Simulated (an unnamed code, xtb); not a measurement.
# CH6GeN2Si: which of two isomers lies lower

We compare I, `N#[C][GeH2][SiH2]N`, a singlet, with II, `N#C[SiH2][GeH2][NH2]`, a singlet. Both are isolated molecules in the gas phase, relaxed with B3LYP/def2-SVP, each in the lowest conformer that the search found.

Estimate E(II) − E(I) at the level CCSD(T)/def2-SVP + ΔMP2/def2-TZVPP.

Calculated at CCSD(T)/def2-SVP + ΔMP2/def2-TZVPP: E(II) − E(I) = +0.360 eV, so structure I lies lower.

The same difference at several levels:

```tsv
level	geometry	E(II) − E(I) (eV)	departure from the last row (eV)	job, with rough time for the two
GFN2-xTB	GFN2-xTB	+0.478	+0.117	optimisation
HF/STO-3G	GFN2-xTB	+0.098	−0.263	single point, 0.56 s
r2SCAN-D4/def2-SVP	GFN2-xTB	+0.316	−0.045	single point, 3 s
B3LYP/def2-SVP	B3LYP/def2-SVP	+0.319	−0.041	optimisation, 93 s
HF/def2-SVP	B3LYP/def2-SVP	+0.368	+0.008	part of the CCSD(T) run
MP2/def2-SVP	B3LYP/def2-SVP	+0.303	−0.058	part of the CCSD(T) run
CCSD(T)/def2-SVP	B3LYP/def2-SVP	+0.290	−0.070	single point
CCSD(T)/def2-SVP + ΔMP2/def2-TZVPP	B3LYP/def2-SVP	+0.360		single point, 54 s
```

As drawn, II has 1 C–Si, 1 Ge–N in place of 1 C–Ge, 1 N–Si.

The levels shown agree on the order. The largest departure from CCSD(T)/def2-SVP + ΔMP2/def2-TZVPP is that of HF/STO-3G, 0.263 eV. The last row adds to CCSD(T) the change of the MP2 difference between the two basis sets, here +0.070 eV.

With thermal terms from frequencies at re-optimised GFN2-xTB minima (ideal gas, soft modes damped towards free rotors, one conformer each, 298.15 K, 1 atm): on the last row, ΔE + ΔZPE = +0.354, ΔH = +0.350, ΔG = +0.362 eV.

The correlated steps freeze 17 core orbitals; the filled d shell of Ge is correlated, in a basis made for valence electrons. Programs: unnamed code, xtb 6.7.1; the last row on 2 threads of Intel(R) Xeon(R) Platinum 8488C (Sapphire Rapids) on a shared host.
